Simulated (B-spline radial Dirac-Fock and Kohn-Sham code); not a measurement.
Core and valence levels of Cm⁶⁸⁺

System: curium as Cm⁶⁸⁺ in the configuration [Ar] 3d10; nuclear rms radius 5.8153 fm (A = 247).

Input file task.json (cfg lists n, l and occupation; rrms is the nuclear radius in fm):

```json
{"items": [{
  "Z": 96,
  "q": 68,
  "cfg": [[1, 0, 2], [2, 0, 2], [2, 1, 6], [3, 0, 2], [3, 1, 6], [3, 2, 10]],
  "A": 247,
  "rrms": 5.8153,
  "do": ["binding"]
}]}
```

Run with: `python xray_run.py task.json out`

Calculated with a radial atomic solver, using Dirac-Fock ΔSCF + Breit + QED. Correlation and solid-state effects are left out. Energies are counted from the vacuum level.

All terms are in eV, carry their sign (relaxation lowers the binding energy) and add up to the binding energy; ⟨r⟩ is the mean radius of the orbital in the initial state.

```
subshell  −ε (Koopmans)  relaxation    Breit  self-energy  vacuum polarisation  binding energy  ⟨r⟩ (bohr)
       K       133796.7      -59.86  -552.93      -407.50               108.47        132884.8       0.013
      L1        29196.5      -20.96   -71.72       -69.29                17.89         29052.4       0.053
      L2        28351.6      -26.10  -118.26        -7.98                 2.53         28201.8       0.042
      L3        23576.9      -20.28   -61.39        -6.84                -0.44         23487.9       0.053
      M1        10618.7       -3.25   -16.60       -17.19                 4.43         10586.1       0.135
      M2        10247.8       -4.09   -26.83        -2.65                 0.73         10214.9       0.126
      M3         9069.6       -2.87   -13.55        -2.17                -0.11          9050.9       0.144
      M4         8517.3       -4.37   -12.55         0.68                -0.13          8500.9       0.124
      M5         8281.6       -3.80    -8.73         0.11                -0.12          8269.0       0.129
```

For the deepest level, K (1s), the Breit terms make up -0.416 % of the binding energy, QED -0.225 % and orbital relaxation -0.045 %.

Spin-orbit splittings: 2p 4713.9 eV, 3p 1164.1 eV, 3d 231.9 eV.

Going to the tabulated ground configuration of the next ion removes an electron from M5 (3d5/2), computed at 8269.0 eV. NIST lists 8270 ± 50 eV as the ionisation energy of this species (theoretical), +0.99 eV from the computed value, within the stated uncertainty.
